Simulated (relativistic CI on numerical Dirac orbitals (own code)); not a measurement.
# Ds⁵³⁺: q coefficients and field-shift factors

Method of calculation: Dirac-Coulomb-Breit CI, orbitals from a KLI potential per configuration, derivatives by finite differences, unscaled Slater integrals, QED left out (own radial code, finite nucleus).

Configurations in the expansion (outside the closed core [Ar] 3d10): 4s2 4p6 4d10 4f11, 4s2 4p6 4d9 4f12, 4s2 4p6 4d10 4f10 5s, 4s2 4p6 4d8 4f13, 4s2 4p6 4d10 4f9 5s2, 4s2 4p5 4d10 4f12, 4s2 4p4 4d10 4f13, 4s 4p6 4d10 4f12. Levels of other configurations are missing.

With x = (α/α₀)² − 1 an excitation energy changes as ω = ω₀ + qx; K = 2q/ω₀ is the relative enhancement. Terms are leading LS components, so labels can repeat. The field-shift factor is F = δν/δ⟨r²⟩ for the transition from the lowest level.

Lowest level 4s2 4p6 4d10 4f11 4I°_15/2.

| Level | ω₀ (cm⁻¹) | q (cm⁻¹) | K | F (GHz/fm²) |
| --- | --- | --- | --- | --- |
| 4s2 4p6 4d10 4f11 2G°_9/2 | 46456 | -233 | -0.01 | 2.6 |
| 4s2 4p6 4d10 4f11 2H°_11/2 | 67255 | 2531 | 0.0753 | 4.99 |
| 4s2 4p6 4d10 4f11 2P°_3/2 | 77084 | 2102 | 0.0545 | 5.28 |
| 4s2 4p6 4d10 4f11 2D°_5/2 | 138540 | 8163 | 0.118 | 11.1 |
| 4s2 4p6 4d10 4f11 2F°_7/2 | 172227 | 13210 | 0.153 | 15.3 |
| 4s2 4p6 4d10 4f11 4I°_13/2 | 267574 | 260400 | 1.95 | 90.3 |
| 4s2 4p6 4d10 4f11 2H°_9/2 | 312396 | 262000 | 1.68 | 93.5 |
| 4s2 4p6 4d10 4f11 4G°_11/2 | 324446 | 259700 | 1.6 | 94 |
| 4s2 4p6 4d10 4f11 4F°_7/2 | 328932 | 262000 | 1.59 | 94.6 |
| 4s2 4p6 4d10 4f11 2K°_15/2 | 335366 | 250700 | 1.5 | 92.7 |
| 4s2 4p6 4d10 4f11 4S°_3/2 | 336930 | 264500 | 1.57 | 95.5 |
| 4s2 4p6 4d10 4f11 4G°_9/2 | 359090 | 264500 | 1.47 | 97.3 |
| 4s2 4p6 4d10 4f11 2D°_5/2 | 365539 | 259700 | 1.42 | 96.3 |

At this charge energies of transitions that change n are usually good to better than 1 %, and those within a shell (Δn = 0) to a few per cent.
